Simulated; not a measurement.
The numbers below are computed, except where a source is named.
The gallium ion Ga23+, 8 electrons, occupied as [He] 2s2 2p4.

Code: a radial shooting solver on a logarithmic mesh with Libxc functionals. Model: scalar-relativistic Kohn-Sham, r2SCAN, spin-polarised, spherical densities, finite nucleus; open shells are filled with parallel spins first; meta-GGA in the generalised Kohn-Sham scheme; Fermi nuclear charge, rms radius 3.9973 fm.

Energy parts (Ry):
total: -3063.46681
kinetic: 3127.12009
electron-nucleus: -6514.39892
Hartree: 407.11987
exchange-correlation: -83.30785

Orbitals (lengths in bohr, moments of r in powers of bohr; <r^-3> diverges for s and p1/2; r(max) is where P^2 peaks):
| orbital | occ. | eigenvalue (Ry) | r(max) | <1/r> | <r^-3> |
|---|---|---|---|---|---|
| 1s up | 1 | -845.2850 | 0.03177 | 31.33 | - |
| 1s down | 1 | -844.1071 | 0.03175 | 31.37 | - |
| 2s up | 1 | -173.7268 | 0.1778 | 7.186 | - |
| 2s down | 1 | -171.9668 | 0.1784 | 7.137 | - |
| 2p up | 3 | -163.5710 | 0.1416 | 7.021 | 987.6 |
| 2p down | 1 | -161.2887 | 0.1423 | 6.984 | 977.2 |

The highest occupied level is 2p down at -2194.4 eV. For comparison, the ionisation energy in NIST's Atomic Spectra Database is 2258 eV (semi-empirical). In exact Kohn-Sham theory the highest level is minus the ionisation energy, but local and semilocal functionals leave it too shallow, through self-interaction and a potential that decays too fast; potentials with the right tail come closer. Summed over all electrons, <r^2> = 0.2669 bohr^2, which gives a Langevin (diamagnetic) susceptibility term of -0.211 x 10^-6 cm^3/mol. The electron density at the nucleus is 2.843e+04 e/bohr^3 (large components only). The density falls to 0.001 e/bohr^3 at r = 0.70 bohr. The spin density at the nucleus is -5.08 e/bohr^3 (1s -27.82, 2s 22.74).

Run time: the run behind this took 0.07 s of wall time on one thread (processor not recorded).
